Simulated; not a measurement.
Q: Ionisation of the curium ion Cm+, [Rn] 5f7 7s2, to [Rn] 5f8 as the strength of local exchange is varied. All-electron calculation, scalar-relativistic Kohn-Sham, Slater X-alpha exchange (alpha = 2/3 is LDA exchange), no correlation, spin-unpolarised, spherical densities, point nucleus. Program: a radial shooting solver on a logarithmic mesh with Libxc functionals.

alpha  E(Cm+) (hartree)  exchange (hartree)  IE (eV)  -e of the level emptied (eV)  <r> of it (bohr)
0.61        -31158.4393           -442.5550   10.198                    9.407 (7s)             3.543
0.667       -31200.1888           -484.5759    9.755                    9.776 (7s)             3.501
0.671       -31203.1208           -487.5290    9.722                    9.803 (7s)             3.498
0.684       -31212.6516           -497.1304    9.617                    9.888 (7s)             3.488
0.737       -31251.5390           -536.3356    9.170                   10.240 (7s)             3.450
0.808       -31303.7113           -589.0092    8.533                   10.721 (7s)             3.401
0.931       -31394.3055           -680.6756    7.331                   11.580 (7s)             3.319
?           -31369.2365           -655.2843    7.675                   11.340 (7s)             3.341

Which alpha was used in the last row?

A: alpha = 0.897. NIST Atomic Spectra Database: 12.4 +/- 0.4 eV (semi-empirical). The central value is not met in this range of alpha. Spin polarisation and multiplet splitting are left out, so open shells lie too high by an amount that depends on their filling. Spin-orbit splitting is averaged out at the scalar-relativistic level.

Beside tabulated values, note that spin-unpolarised runs miss the spin-polarisation part of the exchange energy of open shells, and scalar-relativistic runs lack spin-orbit coupling.

Cost: 16 timed runs behind this needed 0.24 to 0.26 s of wall time each (median 0.25 s), on one thread (processor not recorded).
